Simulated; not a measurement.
Ga II, 30 electrons, occupied as [Ar] 3d10 4s2. All-electron calculation, scalar-relativistic Kohn-Sham, PW91, spin-polarised, spherical densities, point nucleus. Program: a radial shooting solver on a logarithmic mesh with Libxc functionals.

Normalised radial functions P(r) = r R(r), r in bohr:

r	3p
0.004138	0.0061
0.006173	0.0127
0.00921	0.0263
0.01374	0.0535
0.0205	0.1055
0.03058	0.1982
0.04562	0.3454
0.0686	0.5388
0.1023	0.6855
0.1527	0.6008
0.2278	0.0950
0.3398	-0.7196
0.5069	-1.2790
0.7562	-1.1277
1.128	-0.5657
1.683	-0.1525
2.511	-0.0183
3.775	-0.0006
5.632	0.0000

3p: eigenvalue -107.22 eV, 1 radial node at r = 0.240 bohr, <r> = 0.679 bohr, 90 % of the charge inside 1.05 bohr.

Time and hardware: the calculation behind this took 0.19 s of wall time on one thread (processor not recorded).
